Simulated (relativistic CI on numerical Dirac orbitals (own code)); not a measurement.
Energy levels of Mt⁺

Method of calculation: Dirac-Coulomb-Breit CI, KLI orbitals optimised for each configuration, model QED, valence Slater integrals scaled by 0.85, P86 correlation energy added to each configuration (own radial code, finite nucleus).

CI space (outside the closed core [Rn] 5f14): 6d6 7s2, 6d7 7s, 6d8, 6d6 7s 7p, 6d7 7p, 6d5 7s2 7p, 6d6 7s 7d, 6d5 7s2 6f, 6d7 7d, 6d7 6f, 6d6 7s 8s, 6d5 7s2 8s, 6d7 8s, 6d5 7s2 8p, 6d6 7s 8p, 6d5 7s2 7d, 6d5 7s2 9s, 6d5 7s2 8d, 6d6 7s 6f, 6d5 7s2 9p, 6d6 7s 9s, 6d5 7s2 7f, 6d6 7s 9p, 6d5 7s2 10p, 6d5 7s2 8f, 6d6 7s 7f. Double excitations out of closed p, d and f shells are left out; levels of such configurations are missing from the list, as are those of other unlisted configurations, and high levels can miss mixing partners.

The lowest level is 6d6 7s2 5D_4, with 53 % of that term; Hund's rules for 6d6 7s2 give 5D with J = 4, in agreement.

```csv
No.,Configuration,Term,J,E (cm⁻¹),%,Next component (%),Lifetime (s),jj configuration (%)
1,6d6 7s2,5D,4,0.0,53,31 3F,,6d5/2^2 (78)
2,6d6 7s2,3P,2,485.6,40,16 5D,3.35e+08,6d5/2^2 (67)
3,6d7 7s,5F,5,8032.1,80,17 3G,,6d5/2^3 7s (84)
4,6d6 7s2,5D,0,9624.7,39,35 3P,2.01e+01,6d5/2^2 (54)
5,6d6 7s2,5D,3,10418.6,74,15 3F,2.59e-02,6d3/2^3 6d5/2^3 (85)
6,6d6 7s2,5D,1,11264.3,50,27 3P,2.43e-02,6d3/2^3 6d5/2^3 (77)
7,6d6 7s2,5D,4,14518.2,29,16 3G,2.28e-02,6d3/2^3 6d5/2^3 (60)
8,6d7 7s,5F,4,16185.6,59,7 3G,4.28e-02,6d5/2^3 7s (38)
9,6d6 7s2,1D,2,16975.5,23,23 3F,4.18e-02,6d3/2^3 6d5/2^3 (60)
10,6d7 7s,3P,2,18083.9,29,22 6d6 7s2 5D,,6d5/2^3 7s (39)
11,6d7 7s,5F,3,18971.8,41,25 3D,,6d5/2^3 7s (49)
12,6d6 7s2,3G,5,19709.4,52,39 3H,7.91e-02,6d3/2^3 6d5/2^3 (91)
13,6d6 7s2,3H,6,20224.6,74,21 1I,2.95e+01,6d3/2^3 6d5/2^3 (91)
14,6d6 7s2,3F,3,20424.2,29,19 3G,4.08e-02,6d3/2^3 6d5/2^3 (54)
15,6d7 7s,3D,1,20937.2,27,25 5F,,6d5/2^3 7s (62)
16,6d7 7s,5F,2,21618.9,44,23 3D,,6d5/2^3 7s (37)
17,6d7 7s,3F,4,23924.0,23,19 5F,3.99e-02,6d3/2^3 6d5/2^4 7s (41)
18,6d6 7s2,5D,2,24556.8,32,17 3P,1.26e-02,6d3/2^2 6d5/2^4 (48)
19,6d7 7s,3P,1,24658.4,23,22 6d6 7s2 3P,,6d3/2^3 6d5/2^4 7s (50)
20,6d7 7s,5P,3,24971.4,54,38 5F,4.05e-02,6d3/2^3 6d5/2^4 7s (75)
21,6d6 7s2,3P,0,25144.9,53,26 6d7 7s 3P,3.22e-02,6d3/2^3 6d5/2^3 (29)
22,6d5 7s2 7p,7P°,2,26416.9,25,15 5P°,,6d5/2 7p1/2 (48)
23,6d6 7s2,3D,2,27184.8,30,23 3F,5.52e-02,6d3/2^2 6d5/2^4 (38)
24,6d6 7s2,3G,4,27242.1,25,22 1G,,6d3/2^3 6d5/2^3 (59)
25,6d7 7s,3G,5,28192.0,33,25 3H,2.88e-02,6d3/2^3 6d5/2^4 7s (61)
26,6d6 7s2,3P,1,28850.7,25,20 6d7 7s 5P,2.05e-02,6d3/2^3 6d5/2^4 7s (40)
27,6d6 7s2,3D,3,29181.4,25,23 3F,,6d3/2^3 6d5/2^3 (44)
28,6d6 7s 7p,7D°,4,29346.4,27,26 7P°,1.85e-07,6d5/2^2 7s 7p1/2 (62)
29,6d5 7s2 7p,5P°,3,29621.5,19,16 3D°,3.81e-07,6d5/2 7p1/2 (56)
30,6d6 7s2,1F,3,29710.2,37,12 6d7 7s 1F,,6d3/2^3 6d5/2^4 7s (31)
```

Energies count from the lowest computed level; ° marks odd parity; lifetimes are radiative, by E1, M1, E2 decay to levels of this space only; some are left blank where a channel outside the calculation adds to the decay or the decay crosses a small, uncertain gap. Filled j subshells are mostly left out of the jj labels.

The mean weight of the leading LS term, summed over parents, in these 30 levels is 39 %, and that of the leading jj configuration (from the same eigenvectors) 57 %, so jj coupling describes them better and the LS labels are nominal.

Correlation outside the listed configurations is missing or only estimated: errors of thousands of cm⁻¹ between configurations and terms are usual at this charge. Rates and lifetimes follow the computed energies and can be off by large factors. The fine structure of a lone outer electron comes out too small, for d and f at times inverted, and misplaced configurations move strength between like terms.

LS names give the leading component of a level, which can be under half, so a name can repeat, a term be missing and a line seem to break the LS rules.

Cost: the calculation behind this needed 7.3 s of wall time on one thread of Intel Xeon 6975P-C (Granite Rapids). The host was shared with other jobs.
